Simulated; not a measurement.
Consider the isomerisation: `C=CBBr` → `BrC1BC1`.

Calculated with an electronic-structure code (gas phase, PBE0-D4/def2-TZVP geometries, no zero-point term in ΔE). CBS: MP2 limit from def2 TZ/QZ plus the TZ coupled-cluster correction, frozen cores. Functionals use def2-TZVPP. B3LYP here is the variant with VWN-RPA as its local correlation; programs differ in this. For Br outer-core shells are correlated without core-valence functions, which leaves a few kJ/mol of doubt a bond. Scalar relativity is left out up to krypton. One conformer a species, not always the lowest.

`C=CBBr`:

Z-matrix (Å, degrees):
```
C
C 1 1.338
H 1 1.086 2 122.6
H 1 1.086 2 120.9 3 -180.0
B 2 1.528 1 119.8 3 -180.0
H 2 1.087 1 118.8 3 -0.0
Br 5 1.910 2 120.8 1 180.0
H 5 1.192 2 122.5 1 -0.0
```

`BrC1BC1`:

```xyz
8

Br    1.312    1.852    0.394
C     0.768    0.031    0.084
B    -0.505   -0.302    0.852
C    -0.549   -0.166   -0.665
H     1.614   -0.604   -0.142
H    -1.038   -0.410    1.902
H    -0.561   -1.071   -1.271
H    -1.041    0.671   -1.154
```

(1) Is it downhill or uphill in electronic energy at CCSD(T)/CBS, and by how much? (Estimate.)

(2) What do these levels give: PBE-D4, BLYP-D4, B97M-V, r2SCAN0-D4, PBE, B3LYP, CAM-B3LYP, LC-ωPBE, MP2/def2-SVP, CCSD/def2-SVP, SCS-MP2/def2-QZVPP, MP2/CBS(def2)? (An estimate is asked.)

Largest T1 diagnostic among the species: 0.011.

## Answers

(1) The program gave: Uphill: ΔE = +2.11 eV.

(2) The calculation gave: PBE-D4 1.91, BLYP-D4 2.13, B97M-V 1.97, r2SCAN0-D4 1.96, PBE 1.92, B3LYP 2.12, CAM-B3LYP 2.04, LC-ωPBE 1.77, MP2/def2-SVP 2.17, CCSD/def2-SVP 2.22, SCS-MP2/def2-QZVPP 2.11, MP2/CBS(def2) 2.04 eV.

In def2-TZVPP, CCSD(T) changes the Hartree–Fock value by −0.18 eV (the triples alone add +0.01 eV) and MP2 changes it by −0.24 eV. Leaving LDA and LC-ωPBE aside and taking each functional with its dispersion term where it has one, the values spread over 0.22 eV, from PBE0-D4 to BLYP-D4. LDA lies −0.17 eV from PBE without D4.

Wall times of runs on species here (8 atoms): BLYP-D4/def2-TZVPP single point (2 runs), 2.4 to 2.6 s each; LC-wPBE/def2-TZVPP single point (2 runs), 3.1 to 3.2 s each; CCSD(T)/def2-SVP single point (2 runs), 5.5 s each; B97M-V/def2-TZVPP single point (2 runs), 9 to 11 s each; PBE0-D4/def2-TZVP relaxation (2 runs), 19 to 47 s each; PBE0-D4/def2-TZVP vibrational analysis (2 runs), 2.2 to 2.4 min each. They ran on 2 threads of Arm Neoverse V2 or Intel Xeon Platinum 8259CL. The hosts were shared with other jobs. The program was a development build.
